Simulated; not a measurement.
**Which is lower?**

The two ends of one reaction step of CH7AlOSi, singlet (PBE0-D4/def2-TZVP).

A:

Al1  (-0.352, 0.307, 0.353)
Si2  (1.392, -1.426, 0.226)
C3  (-1.079, 1.243, -1.187)
H4  (-0.290, 1.744, -1.756)
O5  (-0.976, 0.726, 1.879)
H6  (1.741, -1.992, 1.562)
H7  (0.970, -2.568, -0.638)
H8  (2.654, -0.890, -0.365)
H9  (-1.566, 0.546, -1.877)
H10  (-1.815, 1.994, -0.889)
H11  (-0.680, 0.317, 2.691)
(Å)

B:

```
atom    x (Å)    y (Å)    z (Å)
 Al1   0.0457   1.2242   0.8545
 Si2   0.4300  -1.3899  -0.9504
  C3  -0.4218   0.2585  -0.7608
  H4   1.2649   2.2329   0.9583
  O5  -0.9288   0.9398   2.2152
  H6   0.0448  -2.3056   0.1583
  H7   0.1018  -2.0599  -2.2392
  H8   1.9099  -1.2157  -0.8960
  H9  -0.1651   0.8744  -1.6307
 H10  -1.5042   0.0888  -0.7725
 H11  -0.7772   1.3528   3.0634
```

Program: an electronic-structure code. Basis: def2-TZVPP. Cores are frozen in the correlated methods. B3LYP uses VWN-RPA correlation.

(1) Which structure is lower at CCSD(T), and by how much? (To be estimated.)

(2) Do the other methods give the same order? (A judgement: the text doesn't fix the answer.)

No T1 diagnostic of these runs exceeds 0.013.

Answers

(1) By the calculation: B, by 2.0 kJ/mol (electronic energy, against the other); a gap this small isn't resolved in one triple-zeta basis. By their contacts, A is CH₇AlOSi ([CH3][Al]([OH])[SiH3]) and B is CH₇AlOSi ([OH][AlH][CH2][SiH3]).

(2) Computed: Not all: SPW92, PBE-D4, BLYP-D4, r2SCAN-D4, PBE0-D4, B3LYP-D4 give the other order.

```csv
method,E(B) − E(A) (kJ/mol)
SPW92,8.8
PBE-D4,11.6
BLYP-D4,3.0
r2SCAN-D4,1.9
B97M-V,-7.5
PBE0-D4,6.6
B3LYP-D4,0.2
r2SCAN0-D4,-0.6
BHLYP-D4,-5.0
CAM-B3LYP-D4,-3.5
wB97X-V,-1.9
wB97M-V,-7.8
B2PLYP,-2.0
PBE-QIDH,-1.5
RPA on PBE,-3.5
HF,-9.0
MP2,-10.4
CCSD,-2.7
CCSD(T),-2.0
```

Labels in which every atom is bracketed show which atoms are joined, not bond orders.

For scale, one of the runs: CCSD(T)/def2-TZVPP, 244 basis functions, launched by `dft run in.yaml --threads 4 --pin off --events-out ev --progress --plain --max-ram 9574MiB`. The run took 78 s on 4 CPU threads of an Arm Neoverse V1 (shared host), with 4.5 GiB of host memory at its peak.
